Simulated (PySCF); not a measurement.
A side-by-side comparison of computed properties.

First species: 4-pentenoyl chloride, C₅H₇ClO.
Atom-mapped SMILES: `[CH2:1]=[CH:2][CH2:3][CH2:4][C:5](=[O:6])[Cl:7]` (hydrogens: H8, H9 on C1; H10 on C2; H11, H12 on C3; H13, H14 on C4)

Geometry (GFN2-xTB, Å), atoms numbered from 1 in this order:
```xyz
14
C5H7ClO angstrom
C      2.4953    0.2165    0.1847
C      1.4147   -0.4657   -0.1423
C      0.1208    0.1500   -0.5726
C     -1.0146   -0.2634    0.3703
C     -2.3233    0.3003   -0.0655
O     -2.5668    0.9752   -1.0054
Cl    -3.6338   -0.1682    1.0447
H      3.4068   -0.2699    0.4867
H      2.5167    1.2934    0.1550
H      1.4199   -1.5475   -0.1055
H     -0.1252   -0.1833   -1.5842
H      0.2052    1.2372   -0.5885
H     -0.8098    0.0767    1.3883
H     -1.1064   -1.3518    0.4119
```

Second species: isobutyl formate, C₅H₁₀O₂.
SMILES: `CC(C)COC=O`

Levels: B3LYP/def2-SVPD for dipole moment, HOMO energy, LUMO energy, HOMO–LUMO gap, static isotropic polarisability and electronic spatial extent ⟨r²⟩ about the centre of nuclear charge; TDDFT B3LYP/def2-SVPD for lowest singlet excitation; TDA B3LYP/def2-SVPD for lowest triplet excitation (Tamm–Dancoff); GFN2-xTB for rotational constant A and rotational constant C. Geometries: GFN2-xTB. Each structure is a single optimised conformer of the isolated species, non-relativistic unless stated; the electronic structure was computed with PySCF and density fitting.

The conformers computed, where there is a choice (atom-mapped SMILES and torsion angles):
- `[CH2:1]=[CH:2][CH2:3][CH2:4][C:5](=[O:6])[Cl:7]`: C1–C2–C3–C4 -121°, C2–C3–C4–C5 -178°, C3–C4–C5–O6 1°
- `[CH3:1][CH:2]([CH3:3])[CH2:4][O:5][CH:6]=[O:7]`: C1–C2–C4–O5 -62°, C2–C4–O5–C6 -84°, C4–O5–C6–O7 -1°

Values for the first species:

```
Dipole moment                                                     : 2.75 D
HOMO energy                                                       : -7.65 eV
LUMO energy                                                       : -1.44 eV
HOMO–LUMO gap                                                     : 6.21 eV
Lowest singlet excitation                                         : 5.14 eV
Lowest triplet excitation (Tamm–Dancoff)                          : 4.56 eV
Static isotropic polarisability                                   : 79.9 au
Electronic spatial extent ⟨r²⟩ about the centre of nuclear charge : 1379 bohr²
Rotational constant A                                             : 6.126 GHz
Rotational constant C                                             : 0.786 GHz
```

(1) Estimate the same properties for the second species, and the change in each.

## Answers

(1) 
| property | first | second | second less first |
| --- | --- | --- | --- |
| dipole moment | 2.75 D | 2.06 D | -0.69 D |
| HOMO energy | -7.65 eV | -8.07 eV | -0.42 eV |
| LUMO energy | -1.44 eV | -0.27 eV | +1.17 eV |
| HOMO–LUMO gap | 6.21 eV | 7.80 eV | +1.59 eV |
| lowest singlet excitation | 5.14 eV | 5.90 eV | +0.76 eV |
| lowest triplet excitation (Tamm–Dancoff) | 4.56 eV | 5.35 eV | +0.79 eV |
| static isotropic polarisability | 79.9 au | 69.0 au | -10.9 au |
| electronic spatial extent ⟨r²⟩ about the centre of nuclear charge | 1379 bohr² | 912 bohr² | -467 bohr² |
| rotational constant A | 6.126 GHz | 4.700 GHz | -1.426 GHz |
| rotational constant C | 0.786 GHz | 1.418 GHz | +0.632 GHz |

On the first: The polarisability is 11.85 Å³ as a volume (1 au = 0.148185 Å³), or 1.29 au for each of the 62 electrons. The principal polarisabilities are 62.1, 72.4 and 105.4 au; their mean is the isotropic value.

On the second: A dipole of 2.06 D is allowed in C1, and pure rotational transitions are dipole-allowed. No computed singlet falls in the visible range (750 to 380 nm, 1.65 to 3.26 eV); S1 lies 2.64 eV above its blue end.

Time and hardware: of two timed runs behind this (TDDFT B3LYP/def2-SVPD; inputs of 14 to 17 atoms), the shorter took 52 s of wall time and the longer 82 s, on one thread (processor not recorded).
